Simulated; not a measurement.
Reactions of `C=C(Br)CF`.

Calculated with an electronic-structure code (gas phase, PBE0-D4/def2-TZVP geometries, no zero-point term in ΔE). CCSD(T)/CBS adds triple-zeta CCSD(T) − MP2 to the extrapolated MP2 energy (def2 sets, frozen cores). This one scheme is used for every species, atoms too. For atomizations the MP2-based limit and the directly extrapolated one differ by several kJ/mol either way, and by 10 to 25 for some Ge, Se and Sn compounds, so smaller differences from it don't rank the levels. DFT in def2-TZVPP. Open shells (•) are unrestricted, without spin–orbit coupling. Spin–orbit coupling would lower the free atoms: a little for C, F; clearly for Br. For Br outer-core shells are correlated without core-valence functions, so the limit isn't a true one: a few kJ/mol of doubt a bond, and 10 to 20 or more in all where bonds break to atoms. Scalar relativity is left out up to krypton. One conformer a species, not always the lowest.

```json
{"reaction": "`C=C(Br)CF` → Br• + 3 C• + F• + 4 H•", "r2SCAN-D4 (kcal/mol)": "840.2", "ωB97M-V (kcal/mol)": "836.1", "CCSD(T)/CBS(def2) (kcal/mol)": "835.8"}
{"reaction": "`C=C(Br)CF` + H–F → `C=C(F)CF` + HBr", "r2SCAN-D4 (kcal/mol)": "2.8", "ωB97M-V (kcal/mol)": "2.9", "CCSD(T)/CBS(def2) (kcal/mol)": "6.9"}
{"reaction": "`C=C(Br)CF` + H₂ → `C=CCF` + HBr", "r2SCAN-D4 (kcal/mol)": "-14.6", "ωB97M-V (kcal/mol)": "-16.2", "CCSD(T)/CBS(def2) (kcal/mol)": "-15.6"}
{"reaction": "`C=C(Br)CF` → `FC1(Br)CC1`", "r2SCAN-D4 (kcal/mol)": "6.6", "ωB97M-V (kcal/mol)": "6.8", "CCSD(T)/CBS(def2) (kcal/mol)": "9.5"}
{"reaction": "`C=C(Br)CF` + `C=CCO` → `C=CCOCF` + `C=CBr`", "r2SCAN-D4 (kcal/mol)": "3.7", "ωB97M-V (kcal/mol)": "3.6", "CCSD(T)/CBS(def2) (kcal/mol)": "4.5"}
{"reaction": "`C=C(Br)CF` → `C=C(F)Br` + `[CH2]` (triplet)", "r2SCAN-D4 (kcal/mol)": "99.5", "ωB97M-V (kcal/mol)": "106.3", "CCSD(T)/CBS(def2) (kcal/mol)": "107.1"}
{"reaction": "`C=C(Br)CF` + CH₄ → `C=C(Br)CC` + H–F", "r2SCAN-D4 (kcal/mol)": "-7.1", "ωB97M-V (kcal/mol)": "-8.2", "CCSD(T)/CBS(def2) (kcal/mol)": "-11.4"}
{"reaction": "`C=C(Br)CF` + NH₃ → `C=C(N)Br` + fluoromethane", "r2SCAN-D4 (kcal/mol)": "4.5", "ωB97M-V (kcal/mol)": "5.6", "CCSD(T)/CBS(def2) (kcal/mol)": "6.8"}
{"reaction": "`C=C(Br)CF` + `N[SiH3]` → `C=C(Br)N[SiH3]` + fluoromethane", "r2SCAN-D4 (kcal/mol)": "3.1", "ωB97M-V (kcal/mol)": "4.1", "CCSD(T)/CBS(def2) (kcal/mol)": "4.3"}
{"reaction": "`C=C(Br)CF` + H₂O → `C=C(Br)CO` + H–F", "r2SCAN-D4 (kcal/mol)": "1.1", "ωB97M-V (kcal/mol)": "0.7", "CCSD(T)/CBS(def2) (kcal/mol)": "-0.4"}
```

Largest T1 diagnostic: 0.012, for `C=C(F)CF`.

Wall times of runs on species here (2 to 13 atoms): PBE0-D4/def2-TZVPP single point (21 runs), 0.05 to 4.9 s each on 2 to 4 threads; r2SCAN-D4/def2-TZVPP single point (21 runs), 0.2 to 7.5 s each on 2 to 4 threads; B97M-V/def2-TZVPP single point (19 runs), 0.15 to 13 s each on 2 to 4 threads; CCSD(T)/def2-TZVPP single point (21 runs), 0.1 s to 7.5 min each on 2 to 4 threads, plus one NVIDIA H100 GPU for 2 of the runs; PBE0-D4/def2-TZVP relaxation (21 runs), 0.15 to 86 s each on 2 to 4 threads; PBE0-D4/def2-TZVP vibrational analysis (18 runs), 0.15 s to 3.9 min each on 2 to 4 threads. They ran on various AMD EPYC, Arm Neoverse and Intel Xeon processors (where recorded). Some hosts and some GPUs were shared with other jobs. The program was a development build.
